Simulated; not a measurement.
Results of a calculation; reference values are marked as such.
The mendelevium ion Md50+, configuration [Kr] 4d10 4f5 (the NIST ground configuration). Level of theory: scalar-relativistic Kohn-Sham, BLYP, spin-polarised, spherical densities, finite nucleus; open shells are filled with parallel spins first (spin-orbit coupling, left out, can overturn this in heavy ions); Fermi nuclear charge, rms radius 5.89 fm (estimated from 0.836 A^(1/3) + 0.57 fm) (a radial shooting solver on a logarithmic mesh with Libxc functionals). Some entries of the table are withheld. Estimate them.

| orbital | occ. | eigenvalue (Ry) | <r^2> (bohr^2) |
|---|---|---|---|
| 1s down | 1 | -10918.97 | 0.0001987 |
| 1s up | 1 | -10918.97 | 0.0001987 |
| 2s up | 1 | -2256.560 | 0.002930 |
| 2s down | 1 | -2256.534 | 0.002929 |
| 2p up | 3 | -1839.662 | 0.002772 |
| 2p down | 3 | -1839.635 | 0.002772 |
| 3s up | 1 | -710.4310 | 0.01866 |
| 3s down | 1 | -709.7457 | 0.01863 |
| 3p up | 3 | -596.6333 | 0.02077 |
| 3p down | 3 | -595.8769 | 0.02073 |
| 3d up | 5 | -512.7031 | 0.01739 |
| 3d down | 5 | -512.1111 | 0.01735 |
| 4s up | 1 | -300.5505 | 0.07850 |
| 4s down | 1 | -299.5729 | 0.07865 |
| 4p up | 3 | -261.0917 | 0.09116 |
| 4p down | 3 | -260.2107 | 0.09137 |
| 4d up | 5 | -228.2238 | 0.09351 |
| 4d down | 5 | -227.3434 | 0.09381 |
| 4f up | 5 | (1) | (2) |
| 4f down | 0 | (3) | (4) |
| 5s up | 0 | -163.0307 | 0.2485 |
| 5s down | 0 | -162.5725 | 0.2496 |
| 5p up | 0 | -146.4859 | (5) |
| 5p down | 0 | -146.0994 | (6) |

Answer. 
(1) 4f up eigenvalue (Ry): -198.3004
(2) 4f up <r^2> (bohr^2): 0.07951
(3) 4f down eigenvalue (Ry): -197.2280
(4) 4f down <r^2> (bohr^2): 0.07990
(5) 5p up <r^2> (bohr^2): 0.2885
(6) 5p down <r^2> (bohr^2): 0.2900

Timing: the run behind this took 0.23 s of wall time on one thread (processor not recorded).
